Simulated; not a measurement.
Results of a calculation; reference values are marked as such.
Exchange energies: the exact (Fock) value of the Kohn-Sham orbitals and density-functional approximations, as 100 (|E| - |E exact|)/|E exact|, negative where the magnitude is too small. Species: Si3+ [Ne] 3s1; Mg+ [Ne] 3s1; Eu2+ [Xe] 4f7; Re [Xe] 4f14 5d5 6s2. Code: a radial shooting solver on a logarithmic mesh with Libxc functionals. Model: non-relativistic Kohn-Sham, PBE, spin-polarised, spherical densities, point nucleus. Every spin shell is full or empty, so the densities are truly spherical. Functionals are evaluated on that one density, not self-consistently.

| functional | Si3+ | Mg+ | Eu2+ | Re |
|---|---|---|---|---|
| exact (hartree) | -19.4788 | -15.8192 | -230.091 | -309.923 |
| LDA | -8.44 | -8.57 | -4.21 | -3.81 |
| B88 | +0.01 | +0.13 | +0.18 | +0.18 |
| PBE | -0.57 | -0.44 | -0.25 | -0.24 |
| PBEsol | -3.66 | -3.63 | -1.91 | -1.74 |
| PW86 | +0.56 | +0.75 | -0.16 | -0.25 |
| OPTX | +0.01 | +0.06 | +1.68 | +1.92 |
| WC | -1.71 | -1.65 | -0.61 | -0.53 |
| AM05 | -7.27 | -7.35 | -3.95 | -3.61 |
| G96 | +0.11 | +0.19 | +0.54 | +0.57 |
| TPSS | +0.28 | +0.43 | -0.23 | -0.31 |
| SCAN | +0.30 | +0.37 | +0.21 | +0.15 |
| r2SCAN | +0.07 | +0.17 | -0.04 | -0.09 |
| Tao-Mo | -0.05 | +0.15 | -0.70 | -0.73 |

Cost: 4 timed runs behind this took 0.13 to 0.32 s of wall time each, on one thread (processor not recorded).
